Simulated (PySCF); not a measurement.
Compound: C₆H₄F₂.
Bonds: F1–C2, C2–C3 (aromatic), C3–C4 (aromatic), C4–C5 (aromatic), C5–C6 (aromatic), C6–C7 (aromatic), C7–F8, C2–C7 (aromatic). Hydrogens: H9 on C3; H10 on C4; H11 on C5; H12 on C6.

The geometry is computed with GFN2-xTB (gas phase).

Question: What internal coordinates does the optimisation give?

Answer: 
```json
{"bond": "F1–C2, C7–F8", "length (Å)": "1.344", "order": "single"}
{"bond": "C2–C3, C6–C7", "length (Å)": "1.383", "order": "aromatic"}
{"bond": "C3–C4, C5–C6", "length (Å)": "1.384", "order": "aromatic"}
{"bond": "C4–C5", "length (Å)": "1.385", "order": "aromatic"}
{"bond": "C2–C7", "length (Å)": "1.389", "order": "aromatic"}
{"bond": "C3–H9, C6–H12", "length (Å)": "1.078", "order": "single"}
{"bond": "C4–H10, C5–H11", "length (Å)": "1.079", "order": "single"}
```

Bonds in one row agree within 0.01 Å and their mean is given. Orders are formal, as drawn. A selection of angles:
```json
{"angle": "F1–C2–C3", "degrees": "119.6"}
{"angle": "F1–C2–C7", "degrees": "120.2"}
{"angle": "C3–C2–C7", "degrees": "120.2"}
{"angle": "C2–C3–C4", "degrees": "119.4"}
{"angle": "C3–C4–C5", "degrees": "120.3"}
```

The 6-membered ring C2–C3–C4–C5–C6–C7 has internal angles of 119.4° to 120.3° (sum 720°, against 720° for a flat polygon); it is planar, 0.00 Å rms from its mean plane, widest ring torsion 0°. The 8 heavy atoms lie in one plane (0.001 Å rms).

Point group: C2v (every atom within 0.08 Å of its image). No frequency check.

The B3LYP/pcJ-1 indirect spin-spin coupling run behind this (12 atoms in its input) took 35 s of wall time on one thread (processor not recorded).
